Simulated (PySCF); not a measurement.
**Computed data sheet: `[O+]#[C-]->[W](<-[OH2])(<-[C-]#[O+])(<-[C-]#[O+])(<-[C-]#[O+])<-[C-]#[O+]` (W(H2O)(CO)5)**

Compound: W(H2O)(CO)5, C5H2O6W (singlet state).
Geometry (PBE0-D3(BJ)/def2-SVP, Å), atoms numbered from 1 in this order:
```xyz
14
C5H2O6W angstrom
W      0.052   -0.003   -0.140
O      0.039   -0.020    2.208
H     -0.422   -0.783    2.575
H     -0.397    0.755    2.583
C      0.086    0.011   -2.115
O      0.105    0.018   -3.268
C      2.121   -0.021   -0.149
O      3.263   -0.031   -0.214
C     -2.003    0.015   -0.224
O     -3.146    0.026   -0.329
C      0.082    2.057   -0.168
O      0.101    3.202   -0.231
C      0.049   -2.063   -0.199
O      0.051   -3.207   -0.283
```

**PBE0-D3(BJ)/def2-SVP geometry optimisation, gas phase, def2 core potentials past Kr (PySCF)**

- Point group: Cs
- Rotational constants A, B, C: 0.689, 0.688, 0.586 GHz

From CAM-B3LYP/def2-SVPD ground state, ΔSCF and vertical TDDFT (core frozen in the response) (PySCF):

- Dipole moment: 6.10 D
- HOMO energy: -7.40 eV
- LUMO energy: -1.60 eV
- HOMO–LUMO gap: 5.80 eV
- Lowest singlet excitation: 2.68 eV (462 nm, f = 0.019)
- Strongest line among the 10 lowest singlet transitions: S1 at 2.68 eV (462 nm, f = 0.019)
- Lowest triplet excitation (Tamm–Dancoff): 2.23 eV
- Static isotropic polarisability: 138.6 au
- Vertical ionisation energy: 7.84 eV
- Vertical electron affinity: 1.02 eV

From KT2/pcSseg-1 (def2-TZVP on W) ground state and GIAO shieldings (PySCF):

- 13C chemical shifts (computed TMS as zero) by class: 200.5 (C5), 187.4 (C7/C9/C11/C13) ppm
- 1H chemical shifts (computed TMS as zero) by class: 0.79 (H3/H4) ppm

Monoisotopic mass from the formula: 341.9361 u.

The rotational constants make it an asymmetric top with κ = (2B − A − C)/(A − C) = 1.0, nearer the oblate limit (+1). With B = h/(8π²I), that is 505.379 GHz u Å² over I, the principal moments of inertia are 733.7, 734.6 and 862.6 u Å² (most abundant isotopes). −ε(LUMO) is 1.60 eV against a ΔSCF electron affinity of 1.02 eV. The principal polarisabilities are 109.2, 152.6 and 153.9 au; their mean is the isotropic value.

Atoms past krypton carry effective core potentials; spin–orbit coupling is left out. Atoms bound to W lack the heavy atom's spin–orbit term in their shielding, so their NMR values are less reliable.

Wall times with 14 atoms in the input: KT2/pcSseg-1 W:def2-TZVP NMR shielding, 4.5 min; PBE0-D3(BJ)/def2-SVP geometry optimisation, 8.5 min; TDDFT CAM-B3LYP/def2-SVPD, 18 min. They ran on one thread of AMD EPYC. The times give a sense of scale, and aren't a controlled comparison. The hosts were shared with other jobs, which can slow a run.
